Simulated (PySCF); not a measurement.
Geometry:
```
atom   x (Å)   y (Å)   z (Å)
  C1  -2.292  -0.149   2.262
  C2  -1.779  -0.590   1.267
  C3  -1.197  -1.120   0.104
  C4  -0.112  -0.602  -0.504
  C5   0.579   0.561  -0.030
  C6   1.663   1.086  -0.632
  C7   2.233   0.545  -1.794
  N8   2.710   0.114  -2.746
  H9  -2.742   0.234   3.129
 H10  -1.682  -2.001  -0.297
 H11   0.273  -1.073  -1.398
 H12   0.188   1.029   0.864
 H13   2.155   1.966  -0.241
```

How the numbers were obtained: PBE0/pcSseg-1 with gauge-including orbitals, geometry: GFN2-xTB, in PySCF (gas phase, one computed conformer, non-relativistic).

δ = σ(ref) − σ, references computed at the same level: 13C (186.93 ppm), 1H (31.72 ppm) against TMS; 15N (267.73 ppm) against NH3.

```json
{"atoms": "C3", "nucleus": "13C", "count": "1", "δ (ppm)": "124.8"}
{"atoms": "C7", "nucleus": "13C", "count": "1", "δ (ppm)": "121.2"}
{"atoms": "H9", "nucleus": "1H", "count": "1", "δ (ppm)": "?"}
{"atoms": "H10", "nucleus": "1H", "count": "1", "δ (ppm)": "6.13"}
{"atoms": "C4", "nucleus": "13C", "count": "1", "δ (ppm)": "?"}
{"atoms": "N8", "nucleus": "15N", "count": "1", "δ (ppm)": "335.4"}
{"atoms": "H11", "nucleus": "1H", "count": "1", "δ (ppm)": "7.47"}
{"atoms": "C2", "nucleus": "13C", "count": "1", "δ (ppm)": "84.3"}
{"atoms": "H13", "nucleus": "1H", "count": "1", "δ (ppm)": "?"}
{"atoms": "C5", "nucleus": "13C", "count": "1", "δ (ppm)": "154.3"}
{"atoms": "C1", "nucleus": "13C", "count": "1", "δ (ppm)": "?"}
{"atoms": "H12", "nucleus": "1H", "count": "1", "δ (ppm)": "7.80"}
{"atoms": "C6", "nucleus": "13C", "count": "1", "δ (ppm)": "106.4"}
```

Question: Complete the table.

Answer: 
- C4: 147.3 ppm, alkene CH; an sp2 carbon of a C=C bond
- C1: 102.7 ppm, terminal alkyne carbon; the triple bond shields along its axis, which puts it between sp3 and sp2 carbons
- H13: 5.41 ppm, hydrogen on an alkene CH; a vinylic proton, deshielded by the sp2 carbon and the C=C anisotropy
- H9: 3.55 ppm, hydrogen on a terminal alkyne carbon; it lies on the axis of the triple bond, in its shielding cone

Shifts are as computed. Against solution values, carbons near 30 ppm lie about +3 ppm off and those near 130 ppm about +5 ppm. Of 1211 compounds with measured shifts, 218 miss one by over three times the rms of a fit or turn the order of signals round; such compounds aren't used in these exercises. Experimental scales use liquid or dissolved standards, which lie at an offset from isolated NH3 (liquid NH3: subtract about 20 ppm). Unscaled 15N shifts of sp2 nitrogen come out 20 to 40 ppm too high even then.

The PBE0/pcSseg-1 NMR shielding run behind this (13 atoms in its input) took 18 s on one thread of Arm Neoverse V1, with a peak memory of 0.73 GiB. The host was shared with other jobs.
